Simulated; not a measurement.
Nd V, configuration [Kr] 4d10 4f2 5s2 5p5 6s1 (not the ground configuration).

Calculated with a radial shooting solver on a logarithmic mesh with Libxc functionals: scalar-relativistic Kohn-Sham, LDA (Slater exchange, Perdew-Wang correlation), spin-polarised, spherical densities, finite nucleus; open shells are filled with parallel spins first (spin-orbit coupling, left out, can overturn this in heavy ions); Fermi nuclear charge, rms radius 4.9123 fm.

Energy parts (Ry):
| part | energy |
|---|---|
| total | -19224.9492 |
| kinetic | 20455.4450 |
| electron-nucleus | -46473.6195 |
| Hartree | 7219.4773 |
| exchange-correlation | -426.2520 |

Orbitals (lengths in bohr, moments of r in powers of bohr):
orbital  occ.  eigenvalue (Ry)      <r^2>      <r>   <1/r>
1s up       1        -3190.699  0.0007611  0.02365   65.98
1s down     1        -3190.691  0.0007611  0.02365   65.98
2s up       1        -519.7735    0.01205   0.1011   15.24
2s down     1        -519.7669    0.01205   0.1011   15.24
2p up       3        -465.3553   0.009632  0.08883   14.38
2p down     3        -465.3477   0.009632  0.08883   14.38
3s up       1        -116.2354    0.08128   0.2667   5.553
3s down     1        -116.1754    0.08123   0.2667   5.555
3p up       3        -99.06747    0.08127   0.2648   5.250
3p down     3        -99.00746    0.08121   0.2647   5.252
3d up       5        -75.16280    0.06894   0.2420   4.984
3d down     5        -75.11436    0.06886   0.2418   4.986
4s up       1        -26.54510     0.4131   0.6051   2.340
4s down     1        -26.40204     0.4129   0.6050   2.340
4p up       3        -20.88638     0.4648   0.6395   2.160
4p down     3        -20.74286     0.4645   0.6393   2.160
4d up       5        -12.82536     0.5629   0.6973   1.899
4d down     5        -12.68028     0.5625   0.6970   1.900
4f up       2         -4.16390     0.9682   0.8844   1.426
4f down     0         -4.01588     0.9739   0.8862   1.425
5s up       1         -6.53145      2.129    1.380  0.9666
5s down     1         -6.39313      2.141    1.384  0.9632
5p up       3         -4.98691      2.700    1.551  0.8492
5p down     2         -4.85815      2.718    1.556  0.8452
6s up       1         -2.45513      9.388    2.910  0.4471
6s down     0         -2.35198      9.597    2.940  0.4431

The highest occupied level is 6s up at -33.404 eV. The configuration is held as typed, so some empty levels lie below it. The electron density at the nucleus is 4.706e+05 e/bohr^3 (large components only).

The calculation behind this took 0.3 s of wall time on one thread (processor not recorded).
